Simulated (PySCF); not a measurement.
## Computed structure and properties of Eu(CN)3

System: Eu(CN)3 (singlet in the valence; each metal's 4f electrons, 6 of them, lie in its core potential, out of spins and levels); start: template (D3h). Method: PySCF 2.14.0, RKS PBE, Eu lcecp-1-SVP with ECP52, C def2-SVP, N def2-SVP; non-relativistic Hamiltonian with scalar-relativistic core potentials where named; density fitting; no spin-orbit coupling.

Input of the relaxation:

```python
mol = gto.M(atom='''
Eu    -0.00000    -0.00000     0.00000
C      2.47474    -0.00001    -0.00000
N      3.64475    -0.00001    -0.00000
C     -1.23736     2.14320     0.00000
N     -1.82236     3.15645     0.00000
C     -1.23738    -2.14319     0.00000
N     -1.82239    -3.15644     0.00000''',
    basis={'Eu': 'lcecp-1-SVP', 'C': 'def2-SVP', 'N': 'def2-SVP'},
    ecp={'Eu': 'lcecp-1-SVP'},
    charge=0, spin=0)
mf = dft.RKS(mol, xc='PBE')
mf.grids.atom_grid = (50, 194)  # f atoms: unpruned, at least (60, 302)
mf = mf.density_fit()  # fitting sets: Eu AutoAux, C def2-universal-JKFIT, N def2-universal-JKFIT
mf.conv_tol = 1e-08; mf.max_cycle = 55
mf.kernel(dm0)  # dm0: converged density of the start geometry
# quasi-Newton relaxation in Cartesian coordinates to a largest gradient under 0.00045 Eh/bohr, steps kept in the point group
```

Run from Python with OMP_NUM_THREADS=2; the lines above give its settings. Where DIIS fails, smearing, a level shift and second-order steps follow.
It took 29 s on 2 threads of Arm Neoverse V1 (shared host), from the converged density of the start.

Course of the relaxation:

```csv
step,energy above end (eV),largest force component within the symmetry (eV/Å)
0,0.1461,2.081
1,0.0657,1.379
2,0.0069,0.408
3,0.0000,0.017
4,0.0000,0.001
```

Relaxed geometry (D3h):

```xyz
7

Eu    0.0000    0.0000    0.0000
C     2.3829    0.0000    0.0000
N     3.5638    0.0000    0.0000
C    -1.1914    2.0636    0.0000
N    -1.7819    3.0864    0.0000
C    -1.1914   -2.0636    0.0000
N    -1.7819   -3.0863    0.0000
```

| contact | Å |
| --- | --- |
| Eu1–C2 (CN) | 2.383 |
| Eu1–C4 (CN) | 2.383 |
| Eu1–C6 (CN) | 2.383 |

On the finer grid (75, 302):

| Item | Value |
| --- | --- |
| HOMO | -8.06 eV |
| LUMO | -4.44 eV |
| Dipole about the centre of mass | 0.00 D |
| Set of Mulliken populations of Eu1 outside the core potential | s 2.30, p 6.24, d 1.19, f 0.04 |
| D3(BJ) dispersion energy (not in the energies) | -0.156 eV |

```
atom  Mulliken (e)  Löwdin (e)  spin (e)
 Eu1          1.23        0.79      0.00
  C2         -0.35       -0.26      0.00
  N3         -0.06       -0.01      0.00
  C4         -0.35       -0.26      0.00
  N5         -0.06       -0.01      0.00
  C6         -0.35       -0.26      0.00
  N7         -0.06       -0.01      0.00
```

The 4f levels lie in the core potential and are missing. Their spin isn't counted.

On the grid (50, 194), as all that follows. Harmonic modes: 1 unstable but soft, so probably a saddle point, though modes this soft are near the noise (counted below −25 cm⁻¹); lowest -37 cm⁻¹ (negative: unstable), highest 2169 cm⁻¹, zero-point energy 0.529 eV.

Taking off one CN (charge -1, singlet; the rest: singlet) in vacuum, both parts rigid, costs 8.76 eV; the small basis without counterpoise inflates it. Most of it is the attraction of opposite charges; other ways to part are cheaper, and one spin state was tried for the rest.

Rigid scan of CN along the line from its metal:

distance to C2 (Å), energy (eV) and a bar:
```
     2.08      0.660 #######
     2.18      0.259 ###
     2.28      0.057 #
     2.38      0.000 
     2.48      0.045 
     2.58      0.162 ##
     2.78      0.523 #####
     3.08      1.190 ############
     3.48      2.049 #####################
     3.98      2.900 ##############################
```

One start shape was tried, so this needn't be the lowest isomer.

An lcecp potential fixes the number of 4f electrons, so in runs with it no electron can move into or out of that shell.
